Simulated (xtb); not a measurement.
xtb input (GFN2-xTB):

```bash
xtb mol.xyz --gfn 2 --ohess tight --chrg -1 --uhf 0
```
mol.xyz:
```
13

C      2.14788159     0.37135941     0.22322715
C      0.74566520     0.21341466     0.10677139
C     -0.23100881     1.11303224    -0.29142686
C     -1.51252392     0.47359799    -0.34911237
C     -1.45576498    -0.81819448    -0.01239853
C      0.05374694    -1.13764612     0.25846875
H      2.70198373    -0.48234495     0.54584115
H      2.63946312     1.32392213     0.07034966
H     -0.06412582     2.15538933    -0.54155187
H     -2.42477611     1.00491331    -0.66958446
H     -2.23239752    -1.55384800    -0.00827365
H      0.44472395    -1.89955551    -0.35819850
H      0.20632914    -1.50258041     1.30085401
```

Output:

```
           -------------------------------------------------
          |                Calculation Setup                |
           -------------------------------------------------

           -------------------------------------------------
          |                 G F N 2 - x T B                 |
           -------------------------------------------------

        Reference                      10.1021/acs.jctc.8b01176
      * Hamiltonian:
        H0-scaling (s, p, d)           1.850000    2.230000    2.230000
        zeta-weighting                 0.500000
      * Dispersion:
        s8                             2.700000
        a1                             0.520000
        a2                             5.000000
        s9                             5.000000
      * Repulsion:
        kExp                           1.500000    1.000000
        rExp                           1.000000
      * Coulomb:
        alpha                          2.000000
        third order                    shell-resolved
        anisotropic                    true
        a3                             3.000000
        a5                             4.000000
        cn-shift                       1.200000
        cn-exp                         4.000000
        max-rad                        5.000000

          ...................................................
          :                      SETUP                      :
          :.................................................:
          :  # basis functions                  31          :
          :  # atomic orbitals                  31          :
          :  # shells                           19          :
          :  # electrons                        32          :
          :  max. iterations                   250          :
          :  Hamiltonian                  GFN2-xTB          :
          :  restarted?                      false          :
          :  GBSA solvation                  false          :
          :  PC potential                    false          :
          :  electronic temp.          300.0000000     K    :
          :  accuracy                    1.0000000          :
          :  -> integral cutoff          0.2500000E+02      :
          :  -> integral neglect         0.1000000E-07      :
          :  -> SCF convergence          0.1000000E-05 Eh   :
          :  -> wf. convergence          0.1000000E-03 e    :
          :  Broyden damping             0.4000000          :
          :  net charge                         -1          :
          :  unpaired electrons                  0          :
          ...................................................

 iter      E             dE          RMSdq      gap      omega  full diag
   1    -16.7548387 -0.167548E+02  0.357E+00    2.95       0.0  T
   2    -16.7836989 -0.288601E-01  0.202E+00    2.30       1.0  T
   3    -16.7862054 -0.250653E-02  0.142E+00    2.71       1.0  T
   4    -16.7961043 -0.989892E-02  0.608E-01    2.52       1.0  T
   5    -16.7977338 -0.162952E-02  0.160E-01    2.48       1.0  T
   6    -16.7978968 -0.162938E-03  0.584E-02    2.49       1.0  T
[...]
     3   6 C        9   1 H                                       1.0812894
     4   6 C       10   1 H                                       1.0884096
     5   6 C       11   1 H                                       1.0810715 (min)
     6   6 C       12   1 H                                       1.1007372
     6   6 C       13   1 H                                       1.1009046

 * 2 distinct bonds (by element types)

   Z      Z             #   av. dist./Å        max./Å        min./Å
   1 H    6 C           7     1.0880247     1.1009046     1.0810715
   6 C    6 C           4     1.3826804     1.4062034     1.3595445

           -------------------------------------------------
          |               Frequency Printout                |
           -------------------------------------------------
 projected vibrational frequencies (cm⁻¹)
eigval :       -0.00    -0.00    -0.00    -0.00     0.00     0.00
eigval :      180.28   349.60   357.20   446.41   517.50   567.36
eigval :      610.55   615.92   649.75   785.89   850.80   889.95
eigval :      931.46   964.04  1027.95  1095.62  1110.76  1115.71
eigval :     1235.48  1244.01  1330.39  1400.18  1451.82  1473.84
eigval :     1568.82  1634.29  2804.63  2853.95  2951.65  3011.81
eigval :     3016.20  3022.61  3037.50
 reduced masses (amu)
   1:  9.54   2:  9.91   3: 10.40   4:  9.88   5: 10.72   6: 10.98   7:  8.79   8:  7.72
   9:  8.30  10:  5.83  11:  4.26  12:  4.73  13:  2.80  14: 10.81  15:  1.99  16: 11.07
  17:  4.11  18:  8.57  19:  5.85  20:  5.37  21:  5.91  22:  2.81  23:  1.81  24:  4.08
  25:  4.32  26:  7.12  27:  9.44  28:  8.95  29:  4.43  30:  2.27  31: 10.79  32: 11.37
  33:  1.97  34:  1.45  35:  1.78  36:  1.82  37:  1.80  38:  1.83  39:  1.81
 IR intensities (km·mol⁻¹)
   1:  3.05   2:  3.29   3:  6.71   4:  0.86   5: 11.64   6: 12.01   7:  5.23   8:  0.50
   9:  5.89  10:  8.19  11: 31.82  12:  0.45  13:  5.83  14: 14.94  15:  3.27  16:  1.61
Molecule has the following symmetry elements: (sigma)
It seems to be the Cs point group
  17:  0.04  18:  2.35  19:  0.42  20:  2.53  21: 13.08  22:  6.61  23:  1.97  24:  4.26
  25:  4.45  26: 10.48  27: 15.57  28: 34.53  29:172.60  30:  8.67  31:245.50  32:295.65
  33:171.32  34:152.55  35:243.06  36:201.94  37:301.05  38:213.68  39:141.38
 Raman intensities (Ä⁴*amu⁻¹)
   1:  0.00   2:  0.00   3:  0.00   4:  0.00   5:  0.00   6:  0.00   7:  0.00   8:  0.00
   9:  0.00  10:  0.00  11:  0.00  12:  0.00  13:  0.00  14:  0.00  15:  0.00  16:  0.00
  17:  0.00  18:  0.00  19:  0.00  20:  0.00  21:  0.00  22:  0.00  23:  0.00  24:  0.00
  25:  0.00  26:  0.00  27:  0.00  28:  0.00  29:  0.00  30:  0.00  31:  0.00  32:  0.00
  33:  0.00  34:  0.00  35:  0.00  36:  0.00  37:  0.00  38:  0.00  39:  0.00
 output can be read by thermo (or use thermo option).
 writing <g98.out> molden fake output.
 recommended (thermochemical) frequency scaling factor: 1.0
           -------------------------------------------------
          |             Thermodynamic Functions             |
           -------------------------------------------------

cs  symmetry found (for desy threshold:  0.10E+00) used in thermo

          ...................................................
          :                      SETUP                      :
          :.................................................:
          :  # frequencies                          33      :
          :  # imaginary freq.                       0      :
          :  linear?                             false      :
          :  only rotor calc.                    false      :
          :  symmetry                               cs      :
          :  rotational number                       1      :
          :  scaling factor                  1.0000000      :
          :  rotor cutoff                   50.0000000 cm⁻¹ :
          :  imag. cutoff                  -20.0000000 cm⁻¹ :
          :.................................................:

    mode    ω/cm⁻¹     T·S(HO)/kcal·mol⁻¹    T·S(FR)/kcal·mol⁻¹   T·S(vib)
   ------------------------------------------------------------------------
       1    180.28    -0.69335 ( 99.41%)    -0.67642 (  0.59%)    -0.69325
   ------------------------------------------------------------------------

   temp. (K)  partition function   enthalpy   heat capacity  entropy
                                   cal/mol     cal/K/mol   cal/K/mol   J/K/mol
 298.15  VIB   4.38                 1799.965     16.298      8.973
         ROT  0.102E+06              888.752      2.981     25.892
         INT  0.445E+06             2688.718     19.279     34.865
         TR   0.681E+27             1481.254      4.968     39.002
         TOT                        4169.9716    24.2475    73.8672   309.0603

       T/K    H(0)-H(T)+PV         H(T)/Eh          T*S/Eh         G(T)/Eh
   ------------------------------------------------------------------------
    298.15    0.664527E-02    0.109400E+00    0.350967E-01    0.743029E-01
   ------------------------------------------------------------------------

         :::::::::::::::::::::::::::::::::::::::::::::::::::::
         ::                  THERMODYNAMIC                  ::
         :::::::::::::::::::::::::::::::::::::::::::::::::::::
         :: total free energy         -16.446836207508 Eh   ::
         ::.................................................::
         :: total energy              -16.521139057703 Eh   ::
         :: zero point energy           0.102754259417 Eh   ::
         :: G(RRHO) w/o ZPVE           -0.028451409222 Eh   ::
         :: G(RRHO) contrib.            0.074302850195 Eh   ::
         :::::::::::::::::::::::::::::::::::::::::::::::::::::

optimized geometry written to: xtbopt.xyz

           -------------------------------------------------
          | TOTAL ENERGY              -16.521139057703 Eh   |
          | TOTAL ENTHALPY            -16.411739525505 Eh   |
          | TOTAL FREE ENERGY         -16.446836207508 Eh   |
          | GRADIENT NORM               0.000171172512 Eh/α |
          | HOMO-LUMO GAP               2.570816957179 eV   |
Note: The following floating-point exceptions are signalling: IEEE_UNDERFLOW_FLAG IEEE_DENORMAL
normal termination of xtb
           -------------------------------------------------

------------------------------------------------------------------------
------------------------------------------------------------------------
 total:
 SCF:
 ANC optimizer:
 analytical hessian:
```
